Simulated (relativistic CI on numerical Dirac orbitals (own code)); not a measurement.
**Judd-Ofelt analysis for Bk5+**

Calculated at this level of theory: Dirac-Coulomb-Breit CI, KLI orbitals optimised for each configuration, a model potential for QED, valence Slater integrals scaled by 0.75 (own radial code, finite nucleus).

Configuration 5f⁶ alone, in intermediate coupling. Take Ω₂ = 6.85, Ω₄ = 3.39, Ω₆ = 1.36 (10⁻²⁰ cm²) and refractive index n = 2.03 as given. A_ED = 64π⁴e²ν³ n(n² + 2)²/[27h(2J + 1)] Σ Ω_λ |U^λ|², in Gaussian units with ν in cm⁻¹, and A_MD is n³ times the free-ion magnetic-dipole rate; a dash marks a rate that is forbidden or under 2 % of the level's free-ion decay.

Emitting level ⁵D1 at 23803 cm⁻¹ (radiative decay alone: multiphonon quenching in a host is left out, and the level can lie too high or too low):

```csv
To,ν (cm⁻¹),U² squared,U⁴ squared,U⁶ squared,Free-ion A(M1) (s⁻¹)
⁵D0,23803,0.0000,0.0000,0.0000,-
⁷F1,18464,0.0278,0.0000,0.0000,-
⁷F2,14050,0.0083,0.0000,0.0000,70.8
⁷F3,10654,0.0330,0.0110,0.0000,-
⁷F4,7981,0.0000,0.0220,0.0000,-
⁷F0,6420,0.0000,0.0000,0.0000,11.7
⁷F5,6061,0.0000,0.0018,0.0035,-
⁷F6,5850,0.0000,0.0000,0.0000,-
```

(1) Give the rates, branching ratios and the radiative lifetime.

Results:

(1) The rates are:

```tsv
To	λ (nm)	A_ED (s⁻¹)	A_MD (s⁻¹)	β (%)
⁵D0	420	0	0	0.0
⁷F1	542	2440	0	58.3
⁷F2	712	322	592	21.9
⁷F3	939	649	0	15.5
⁷F4	1253	77.2	0	1.8
⁷F0	1558	0	97.7	2.3
⁷F5	1650	5.01	0	0.1
⁷F6	1709	0	0	0.0
```

τ_rad = 2.39e-04 s. Computed level positions enter as ν³, so measured ones would change the rates. For the strongest line (542 nm) and an assumed effective width Δλ = 8.8 nm (300 cm⁻¹), the Füchtbauer-Ladenburg formula σ = λ⁴A/(8πcn²Δλ) gives a peak emission cross-section of 0.77 × 10⁻²⁰ cm².

Timing: the run behind this took 0.55 s (wall time) on one thread (processor not recorded).
